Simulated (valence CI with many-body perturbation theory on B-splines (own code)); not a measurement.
# E1 line list for Og3+

Level of theory: configuration interaction combined with many-body perturbation theory (CI+MBPT): five valence electrons over a frozen Dirac-Fock core [Rn] 5f14 6d10, a basis of 11 s, 11 p, 10 d, 8 f, 5 g, 2 h functions for each j, with the one-electron correlation potential Σ1, the two-electron term Σ2, the three-electron term Σ3, Breit, model QED; selected CI, second order for the rest (own B-spline code, finite nucleus).

No measured levels were compared; by estimate levels hold to about 250 cm⁻¹ or 0.2 % of their energy and the worst to 1 %, as in measured heavy ions of charge 2 to 7. The list stops below the first excitations out of the core. The start configuration was taken from a lighter ion of the sequence.

Lines 1 to 15 of 15 in falling wavelength, among levels below 134808 cm⁻¹, chosen from the strongest by gf and those to the six lowest levels. Wavelengths and rates use the calculated energies, so an error of 300 cm⁻¹ moves a line at 3968 nm by 12 % and its rate by three times that or more. Electric multipoles are in the length gauge, E1 and E2 with the static RPA response of the core. Weak lines are less certain than strong ones. Lines between different terms over intervals too small for the method are left out, as are lines whose strength nearly cancels. The highest levels of a list are the least certain.

Levels are named by their leading jj configuration (3d3/2^4 stands for four electrons in 3d with j = 3/2), which in mixed levels can hold well under half, so a name can repeat and another be missing.

```
λ vac (nm)                       Upper                       Lower   A (s⁻¹)  S (a.u.)
      3968  (7s^2 7p1/2^2 7d3/2) J=3/2  (7s^2 7p1/2 7p3/2^2) J=5/2  2.44e+03  3.01e-01
      1593  (7s^2 7p1/2 7p3/2^2) J=1/2  (7s^2 7p1/2^2 7d3/2) J=3/2  8.07e+04  3.22e-01
      1447  (7s^2 7p1/2 7p3/2^2) J=3/2     (7s^2 7p1/2^2 8s) J=1/2  1.75e+03  1.05e-02
      1275  (7s^2 7p1/2^2 7d3/2) J=3/2  (7s^2 7p1/2 7p3/2^2) J=3/2  3.13e+02  1.28e-03
     916.5  (7s^2 7p1/2^2 7d5/2) J=5/2  (7s^2 7p1/2 7p3/2^2) J=5/2  7.79e+03  1.78e-02
     691.7  (7s^2 7p1/2^2 8p1/2) J=1/2  (7s^2 7p1/2^2 7d3/2) J=3/2  3.64e+07  1.19e+01
     679.6  (6f5/2 7s^2 7p1/2^2) J=5/2  (7s^2 7p1/2^2 7d5/2) J=5/2  1.16e+06  1.08e+00
     616.1  (7s^2 7p1/2^2 7d5/2) J=5/2  (7s^2 7p1/2 7p3/2^2) J=3/2  1.68e+04  1.16e-02
     533.0  (6f7/2 7s^2 7p1/2^2) J=7/2  (7s^2 7p1/2^2 7d5/2) J=5/2  4.03e+07  2.41e+01
     475.5  (7s^2 7p1/2 7p3/2^2) J=1/2     (7s^2 7p1/2^2 8s) J=1/2  1.74e+06  1.85e-01
     432.8  (6f5/2 7s^2 7p1/2^2) J=5/2  (7s^2 7p1/2^2 7d3/2) J=3/2  6.26e+07  1.50e+01
     342.3  (7s^2 7p1/2^2 8p1/2) J=1/2     (7s^2 7p1/2^2 8s) J=1/2  2.08e+08  8.23e+00
     118.2     (7s^2 7p1/2^2 8s) J=1/2  (7s^2 7p1/2^2 7p3/2) J=3/2  2.58e+09  4.21e+00
     100.7  (7s^2 7p1/2^2 7d3/2) J=3/2  (7s^2 7p1/2^2 7p3/2) J=3/2  5.38e+08  1.08e+00
     92.83  (7s^2 7p1/2^2 7d5/2) J=5/2  (7s^2 7p1/2^2 7p3/2) J=3/2  4.19e+09  9.92e+00
```

The calculation behind this needed 2.7 min (wall time) on one thread of Arm Neoverse V2. The host was shared with other jobs, which can slow a run.
